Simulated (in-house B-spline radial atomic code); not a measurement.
**PBE excitations of Sg6+**

Method: PBE. Computed with an all-electron radial atomic-structure program (B-spline basis): linear response of the closed shell [Rn] 5f14 with the functional's adiabatic kernel; scalar-relativistic (spin-free one-electron X2C), finite nucleus, no spin-orbit coupling, no double excitations, S, P, D and F terms only; shells from n = 4 respond. Only terms of natural parity with L up to 3 were computed.

Spin-orbit coupling is strong here, so these LS terms don't match observed levels.

Command:
```bash
python run_td.py task.json out
```
Settings (radii: box in bohr, nucleus in fm):
```
Z                        106
electrons                100
configuration            [Rn] 5f14
hamiltonian              x2c
method                   pbe,pbe
box_radius               14.35
rms_radius               5.96664
intervals                69
```

Cost of the run: 5.6 s on 1 thread of Intel(R) Xeon(R) Platinum 8259CL CPU @ 2.50GHz (Skylake/Cascade Lake), on a shared host.

The lowest states, in the order of their Tamm-Dancoff energies; the method's threshold (minus the highest occupied level) is 98.54 eV. Labels give the largest channel, * marks a mixed state, and oscillator strengths are full-response dipole values. Semilocal kernels can invert the small singlet-triplet splittings of Rydberg terms. Energies in eV:

```csv
state,full response,Tamm-Dancoff,oscillator strength
5f → 6d 3P,33.41,33.46,-
5f → 6d 3F,33.85,33.87,-
5f → 6d 1F,?,?,-
5f → 6d 1P,36.06,36.27,0.239
5f → 7s 3F,38.32,38.32,-
5f → 7s 1F,38.54,38.54,-
6p → 6d 3P,42.41,42.47,-
6p → 6d 3F,?,?,-
6p → 6d 1F,44.68,44.72,-
6p → 7s 3P,47.80,47.81,-
6p → 7s 1P*,47.95,48.11,0.0246
```

(1) Where does 6p → 6d 3F lie?

(2) Where does 5f → 6d 1F lie?

(3) How large is the singlet-triplet splitting of 5f → 6d (F terms) in Tamm-Dancoff?

(4) What polarisabilities and dispersion coefficient does the method give?

Answers

(1) At 42.80 eV in full response, 42.84 eV in Tamm-Dancoff.

(2) At 34.59 eV in full response, 34.61 eV in Tamm-Dancoff.

(3) 0.734 eV, from the unrounded values.

(4) Dipole 2.946 bohr³, quadrupole 3.808 bohr⁵, C6 16.35 hartree·bohr⁶ for two such species.
